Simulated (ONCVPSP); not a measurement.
# Plane-wave convergence, ONCV potential for Ac (Z = 89)

```json
{
 "Element": "Ac",
 "Generator": "ONCVPSP 4.0.1",
 "Type": "optimised norm-conserving Vanderbilt (ONCV)",
 "Functional": "PBEsol",
 "Relativity": "scalar-relativistic",
 "Frozen core": "[Xe] 4f14 5d10",
 "Valence charge": "11",
 "Reference configuration": "6s2 6p6 6d1 7s1.75 7p0.25",
 "Partial waves": "6s+7s: rc 2.80 bohr, ncon 4, nbas 7, qcut 3.3 1/bohr, 3 projectors, debl 2.6 Ha; 6p+7p: rc 3.70 bohr, ncon 3, nbas 7, qcut 4.3 1/bohr, 2 projectors; 6d: rc 3.40 bohr, ncon 4, nbas 9, qcut 3.1 1/bohr, 2 projectors, debl 2.6 Ha; f scattering state at 0.03 Ha: rc 3.70 bohr, ncon 4, nbas 8, qcut 3 1/bohr, 2 projectors, debl 4 Ha",
 "Local potential": "polynomial inside 2.40 bohr (lpopt 4, dvloc0 3 Ha)",
 "Core correction": "Teter function, fcfact 3.25, rcfact 1.25"
}
```

In the f channel the program set the typed energies aside and used -0.011, 3.989 Ha.

Q: For each optimised wave give the share of its norm inside rc, the residual kinetic energy above qcut (Ha) and the cutoffs (Ha) for errors of 10, 1, 0.1 and 0.01 mHa per electron.

A:

| wave | norm inside rc | residual KE | 10 mHa | 1 mHa | 0.1 mHa | 0.01 mHa |
| --- | --- | --- | --- | --- | --- | --- |
| 6s | 0.978 | 1.9e-04 | 1.8 | 3.5 | 8.7 | 16.2 |
| 7s | 0.123 | 5.0e-04 | 1.7 | 4.7 | 11.9 | 20.9 |
| s projector 3 | 0.167 | 4.6e-02 | 7.1 | 20.3 | 26.5 | 29.8 |
| 6p | 0.983 | 1.1e-09 | 3.2 | 4.3 | 5.3 | 6.2 |
| 7p | 0.096 | 2.4e-09 | 2.1 | 3.3 | 4.3 | 5.1 |
| 6d | 0.552 | 4.9e-05 | 2.6 | 3.6 | 4.6 | 8.7 |
| d projector 2 | 0.236 | 7.1e-03 | 4.8 | 5.8 | 8.2 | 24.0 |
| f projector 1 | 0.888 | 3.6e-02 | 10.0 | 19.1 | 26.2 | not reached |
| f projector 2 | 0.208 | 4.8e-01 | 6.3 | 21.0 | 25.5 | 31.8 |

The occupied waves need 4.7 Ha and 12 Ha for 1 and 0.1 mHa. The cutoffs count occupied waves only; projector 2 of the f channel, the hardest unoccupied one, needs 21 Ha at the loose tolerance.

Timing: the ONCVPSP run behind this took 5.9 s on one thread (processor not recorded).
